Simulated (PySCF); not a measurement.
**A series of derivatives of C1C[SiH2]CCO1**

Parent skeleton `[CH2:1]1[CH2:2][SiH2:3][CH2:4][CH2:5][O:6]1`; one hydrogen on atom 3 is replaced by X. Hydrogens on one atom are averaged.

PySCF 2.14.0 with density-fitted response routines calculation with NMR shieldings at PBE0/pcSseg-1/GIAO and geometry: PBE0-D3(BJ)/def2-SVP; relativity neglected, averaged over atoms made equivalent by symmetry, fast rotation or ring inversion, a single conformation, isolated molecule.

Scale: TMS for 13C, 29Si, 1H; 17O vs H2O (reference shieldings calculated alike).

Parent (X = H): C1/C5 65.5, C2/C4 8.1, Si3 -51.0, O6 47.2, H(C1)/H(C5) 3.69, H(C2)/H(C4) 1.00, H(Si3) 4.14 ppm. Effects are Δδ = δ(X) − δ(H), positive for deshielding.

Question: Give Δδ (ppm) for X = CHF2, SCH3, F, CF3.

Answer: 
```csv
X,SMILES,C1/C5,C2/C4,Si3,O6,H(C1)/H(C5),H(C2)/H(C4),H(Si3)
CHF2,FC(F)[SiH]1CCOCC1,+2.4,+0.6,+18.9,+1.4,+0.16,-0.15,-0.01
SCH3,CS[SiH]1CCOCC1,+1.7,+4.9,+47.2,+6.4,+0.09,-0.26,+0.74
F,F[SiH]1CCOCC1,+2.0,+8.5,+68.0,+2.9,+0.13,-0.27,+1.01
CF3,FC(F)(F)[SiH]1CCOCC1,+2.7,+0.4,+22.3,+2.5,+0.03,-0.11,+0.11
```

Question: Which position responds most, and to which substituents?

Answer: Si3: from +18.9 ppm with CHF2 to +68.0 ppm with F.

Experimental scales use liquid or dissolved standards, which lie at an offset from isolated H2O (liquid H2O: subtract about 36 ppm).

Cost: 5 timed runs behind this (PBE0/pcSseg-1 NMR shielding; inputs of 16 to 20 atoms) took 34 to 75 s of wall time each (median 66 s), on one thread of Arm Neoverse N1. The hosts were shared with other jobs, which can slow a run.
